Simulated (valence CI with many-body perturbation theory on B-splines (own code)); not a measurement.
**Questions on Lr38+**

Calculated by valence CI with perturbative core correlation (CI+MBPT): five valence electrons over a frozen Dirac-Fock core [Kr] 4d10 4f14, a basis of 11 s, 11 p, 10 d, 8 f, 5 g, 2 h functions for each j, with the one-electron correlation potential Σ1 (screened to all orders), the two-electron term Σ2, the three-electron term Σ3, Breit, model QED; selected single and double excitations, second order for the rest, scaled by the run's own slope (own B-spline code, finite nucleus).

The last digits are not significant, and no measured levels were compared; by estimate large intervals hold to a few tenths of a per cent, small ones and those within an open d or f shell to about a per cent. Among the levels kept, up to 250 cm⁻¹ of a level comes from second order outside the variational space, and about a tenth of that is noise between levels of different J, which matters for small intervals. The list stops below the first excitations out of the core.

Levels are named by their leading jj configuration (3d3/2^4 stands for four electrons in 3d with j = 3/2), which in mixed levels can hold well under half, so a name can repeat and another be missing.

Rates and lifetimes use the calculated energies. Strong lines usually hold to 10 to 20 %, long lifetimes can be off by a factor of two.

Problem. What is the ground level?

Solution. (5s^2 5p1/2^2 5p3/2) J=3/2, composition 48 % 5s2 5p3 2P° + 27 % 5s2 5p3 2D° + 24 % 5s2 5p3 4S°, g = 1.345.

Problem. How well does LS coupling describe the low levels?

Solution. Among the lowest 9 levels the leading LS term, summed over configurations, holds 62 % on average. For single configurations the figures are 62 % in LS and 98 % in jj coupling. Terms mix most in the J = 5/2 level at 1381500 cm⁻¹, where the leading one holds 34 %.

Problem. What is the ionisation energy?

Solution. 1398 eV; NIST lists 1410 ± 70 eV (theoretical).

Problem. Where does the other parity begin?

Solution. At (5s^2 5p1/2^2 5d3/2) J=3/2, 1126900 cm⁻¹.

Problem. Among levels below 2250500 cm⁻¹, which E1 lines absorb most strongly from the ground level?

Solution. to (5s 5p1/2^2 5p3/2^2) J=3/2 at 4.972 nm, f = 0.554; to (5s^2 5p1/2^2 5d5/2) J=5/2 at 7.238 nm, f = 0.549; to (5s 5p1/2^2 5p3/2^2) J=5/2 at 5.229 nm, f = 0.201.

Problem. Name the longest-lived excited levels whose lifetime is computed, and their main decay.

Solution. (5s^2 5p1/2 5p3/2^2) J=5/2 at 1205500 cm⁻¹ lives 86.8 ns, mostly by E2 to (5s^2 5p1/2^2 5p3/2) J=3/2; (5s^2 5p1/2 5p3/2^2) J=1/2 at 1247900 cm⁻¹ lives 47.6 ns, mostly by M1 to (5s^2 5p1/2^2 5p3/2) J=3/2; (5s^2 5p1/2 5p3/2^2) J=3/2 at 1173700 cm⁻¹ lives 34.4 ns, mostly by M1 to (5s^2 5p1/2^2 5p3/2) J=3/2.

The calculation behind this needed 1.9 min of wall time on one thread of Arm Neoverse V2. The host was shared with other jobs, which can slow a run.
